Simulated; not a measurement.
Program: an electronic-structure code. Geometries: PBE0-D4/def2-TZVP. ΔE: electronic, gas phase. CBS: MP2 limit from def2 TZ/QZ plus the TZ coupled-cluster correction, frozen cores. DFT in def2-TZVPP. Each species was taken in one conformer, which may not be the lowest.

Reaction (substitution at a C–B bond): `CB(C)N` + `BSC(O)O` → `BSC(O)OC` + `CBN`

`CB(C)N`:

Cartesian coordinates in Å:
```
C -0.281 -0.708 1.284
B 0.099 0.161 0.023
C -0.330 -0.289 -1.427
N 0.823 1.344 0.193
H 0.068 -0.296 2.235
H -1.368 -0.831 1.354
H 0.125 -1.721 1.191
H -1.418 -0.395 -1.493
H -0.014 0.394 -2.220
H 0.078 -1.279 -1.659
H 1.124 1.681 1.092
H 1.093 1.938 -0.572
```

`BSC(O)O`:

```xyz
10

B     1.147   -0.158   -1.650
S    -0.018   -1.020   -0.664
C    -0.522    0.254    0.613
O    -0.196   -0.209    1.880
O    -1.862    0.512    0.578
H     1.424    0.978   -1.406
H     1.640   -0.757   -2.554
H     0.003    1.173    0.336
H     0.705   -0.547    1.870
H    -2.321   -0.225    0.997
```

`BSC(O)OC`:

```xyz
13

B     0.879   -0.730   -2.067
S    -0.460   -1.138   -1.014
C    -0.790    0.461   -0.089
O    -2.017    0.967   -0.414
O    -0.740    0.241    1.271
C     0.553    0.003    1.783
H     1.364    0.362   -2.035
H     1.276   -1.584   -2.797
H    -0.026    1.166   -0.432
H    -2.692    0.419    0.004
H     0.454   -0.059    2.865
H     1.232    0.825    1.527
H     0.967   -0.934    1.399
```

`CBN`:

Cartesian coordinates in Å:
```
C 1.120 -0.164 -0.322
B -0.373 -0.447 0.066
N -1.256 0.577 0.394
H 1.333 -0.555 -1.323
H 1.797 -0.700 0.352
H 1.396 0.894 -0.306
H -0.806 -1.569 0.091
H -2.216 0.416 0.645
H -0.993 1.548 0.403
```

Task: Is it downhill or uphill in electronic energy at CCSD(T)/CBS, and by how much? (Best estimate.)

Result: Computed: Uphill: ΔE = +83.4 kJ/mol.

Task: What do these levels give: PBE, r2SCAN, CCSD(T)/def2-TZVPP, HF/def2-QZVPP, MP2/CBS(def2), CCSD/CBS(def2)? (Best estimate.)

Result: Computed: PBE 82.9, r2SCAN 84.1, CCSD(T)/def2-TZVPP 80.8, HF/def2-QZVPP 74.1, MP2/CBS(def2) 87.3, CCSD/CBS(def2) 84.1 kJ/mol.

Largest T1 diagnostic among the species: 0.014.

In def2-TZVPP, CCSD(T) changes the Hartree–Fock value by +6.4 kJ/mol (the triples alone add −0.7 kJ/mol) and MP2 changes it by +10.3 kJ/mol.

Wall-clock times of runs on species here (9 to 13 atoms): PBE0-D4/def2-TZVPP single point (4 runs), 1.8 to 4 s each on 2 to 4 threads, plus one NVIDIA H100 GPU for one of the runs; MP2/def2-QZVPP single point (4 runs), 6.5 to 28 s each on 2 to 4 threads, plus one NVIDIA H100 GPU for one of the runs; CCSD(T)/def2-TZVPP single point (4 runs), 14 s to 2 min each on 2 to 4 threads, plus one NVIDIA H100 GPU for one of the runs; PBE0-D4/def2-TZVP vibrational analysis (2 runs), 65 s to 3.2 min each on 2 threads. They ran on AMD EPYC 7R13 or Arm Neoverse V1 (where recorded). Some hosts and some GPUs were shared, and the program was a development build.
